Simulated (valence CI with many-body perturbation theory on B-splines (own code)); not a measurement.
Results of a calculation; reference values are marked as such.
Ac LXVII: what the settings do

Level of theory: relativistic CI+MBPT: five valence electrons over a frozen Dirac-Fock core [Ar], radial functions for each j: 6 s, 6 p, 5 d, 5 f, 1 g, with the one-electron correlation potential Σ1 (screened to all orders), the two-electron term Σ2, the three-electron term Σ3, Breit, model QED; selected single and double excitations, second order for the rest, scaled by the run's own slope (own B-spline code, finite nucleus).

No measured spectrum was set against this ion. As an estimate, large intervals hold to a few tenths of a per cent, small ones and those within an open d or f shell to about a per cent. The list stops below the first excitations out of the core. Only levels of the ground parity were solved; by the run's estimate the other parity begins above the list, which can be wrong where configurations are misplaced.

The reference run has the lowest level (3d3/2^4 3d5/2) J=5/2 and an ionisation energy of 7597.50 eV. Its largest variational space holds 9997 state functions.

Levels are named by their leading jj configuration (3d3/2^4 stands for four electrons in 3d with j = 3/2), which in mixed levels can hold well under half, so a name can repeat and another be missing. Letters in brackets count levels of one name in rising energy.

Changed runs:
A. shift of the energy in Σ1 (hartree) 0 → 28.006
B. cutoff of virtual states (hartree) 15842 → 16800
C. natural orbitals for correlation on → off; averaging of valence orbitals over low configurations on → off
D. logarithmic knot step 0.27 → 0.8 (bad on purpose)

Excitation energies of the reference run in cm⁻¹, and shifts in cm⁻¹:

```json
{"Level": "(3d3/2^3 3d5/2^2) J=5/2 [a]", "Reference": "1247220", "A": "+2375", "B": "-0.5", "C": "-1525", "D": "+69"}
{"Level": "(3d3/2^3 3d5/2^2) J=7/2 [a]", "Reference": "1356410", "A": "+2363", "B": "-0.5", "C": "-553", "D": "+70"}
{"Level": "(3d3/2^3 3d5/2^2) J=11/2", "Reference": "1360850", "A": "+2364", "B": "-0.5", "C": "-927", "D": "+73"}
{"Level": "(3d3/2^3 3d5/2^2) J=3/2 [a]", "Reference": "1383030", "A": "+2366", "B": "-0.5", "C": "-227", "D": "+70"}
{"Level": "(3d3/2^3 3d5/2^2) J=9/2", "Reference": "1427670", "A": "+2372", "B": "-0.5", "C": "-99", "D": "+70"}
{"Level": "(3d3/2^3 3d5/2^2) J=5/2 [b]", "Reference": "1474000", "A": "+2378", "B": "-0.5", "C": "+512", "D": "+71"}
{"Level": "(3d3/2^3 3d5/2^2) J=7/2 [b]", "Reference": "1514890", "A": "+2370", "B": "-0.5", "C": "+671", "D": "+70"}
{"Level": "(3d3/2^3 3d5/2^2) J=1/2", "Reference": "1530600", "A": "+2410", "B": "-0.5", "C": "+957", "D": "+70"}
{"Level": "(3d3/2^3 3d5/2^2) J=3/2 [b]", "Reference": "1717880", "A": "+2411", "B": "-0.5", "C": "+2744", "D": "+77"}
{"Level": "Ionisation energy (eV)", "Reference": "7597.50", "A": "+0.012", "B": "+0.00015", "C": "-0.45", "D": "+0.049"}
```

Time and hardware: 4 timed runs behind this took 15 to 19 s of wall time each, on one thread of Arm Neoverse V2. The hosts were shared with other jobs.
